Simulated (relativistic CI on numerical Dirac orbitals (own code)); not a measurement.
Slater and spin-orbit integrals, Bh²⁰⁺

Computed by Dirac-Coulomb-Breit CI, orbitals from a KLI potential per configuration, model QED, unscaled Slater integrals (own radial code, finite nucleus).

Slater integrals F^k, G^k are unscaled and averaged over j, outside the closed core [Kr] 4d10 4f14 5p6 5d10; ζ comes from projecting the Hamiltonian with its Breit term on Σ l·s of the shell.

- 5s²5f⁷6s²: F^2(5f,5f) = 145360, F^4(5f,5f) = 98426, F^6(5f,5f) = 73807, ζ(5f) = 11451 cm⁻¹; <r>(5f) = 0.7054, <r^2>(5f) = 0.5669 (bohr units).
- 5s²5f⁹: F^2(5f,5f) = 144300, F^4(5f,5f) = 97674, F^6(5f,5f) = 73216, ζ(5f) = 11119 cm⁻¹; <r>(5f) = 0.7111, <r^2>(5f) = 0.5759 (bohr units).
- 5s²5f⁸6s: F^2(5f,5f) = 144810, F^4(5f,5f) = 98037, F^6(5f,5f) = 73501, ζ(5f) = 11284, G^3(5f,6s) = 57778 cm⁻¹; <r>(5f) = 0.7083, <r^2>(5f) = 0.5715, <r>(6s) = 0.9242, <r^2>(6s) = 0.9462 (bohr units).

Averages of the first 5 configurations, taken without configuration mixing, which lowers the lowest level and can move excited configurations by several eV; other configurations of the list can lie among them:

```
Configuration  Parity  States  Average energy above the lowest level (eV)
    5s²5f⁷6s²     odd    3432                                        21.8
       5s²5f⁹     odd    2002                                        80.3
     5s²5f⁸6s    even    6006                                        49.9
  5s²5f⁶6s²7s    even    6006                                       192.4
      5s5f⁹6s     odd    8008                                       667.0
```

Cost: the run behind this needed 0.97 s of wall time on one thread (processor not recorded).
